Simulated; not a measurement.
Values are calculated unless marked as measured or tabulated.
Question: Ra22+, configuration [Kr] 4d10 4f14 5s2 5p4 (the NIST ground configuration). Level of theory: scalar-relativistic Kohn-Sham, LDA (Slater exchange, VWN5 correlation), spin-polarised, spherical densities, finite nucleus; open shells are filled with parallel spins first (spin-orbit coupling, left out, can overturn this in heavy ions); Fermi nuclear charge, rms radius 5.7211 fm (a radial shooting solver on a logarithmic mesh with Libxc functionals). Some entries of the table are withheld. Estimate them.

orbital  occ.  eigenvalue (hartree)  <r^2> (bohr^2)
1s up       1             -3842.987       0.0002967
1s down     1             -3842.965       0.0002967
2s up       1             -722.1696        0.004456
2s down     1             -722.1569        0.004456
2p up       3             -612.1572        0.003896
2p down     3             -612.1399        0.003896
3s up       1             -193.2465         0.02853
3s down     1             -193.2323         0.02853
3p up       3             -162.3116         0.03009
3p down     3             -162.2962         0.03009
3d up       5             -133.5506         0.02495
3d down     5             -133.5358         0.02495
4s up       1             -61.18896          0.1324
4s down     1             -61.16516          0.1324
4p up       3             -51.00002          0.1524
4p down     3             -50.97359          0.1523
4d up       5                   (1)          0.1660
4d down     5                   (2)          0.1657
4f up       7             -28.34467          0.1665
4f down     7             -28.31143          0.1658
5s up       1             -25.99225          0.5249
5s down     1             -25.86569          0.5240
5p up       3             -22.52558          0.6226
5p down     1             -22.39192          0.6226

Answer: 
(1) 4d up eigenvalue (hartree): -40.11112
(2) 4d down eigenvalue (hartree): -40.08091

The run behind this took 0.26 s on one thread (processor not recorded).
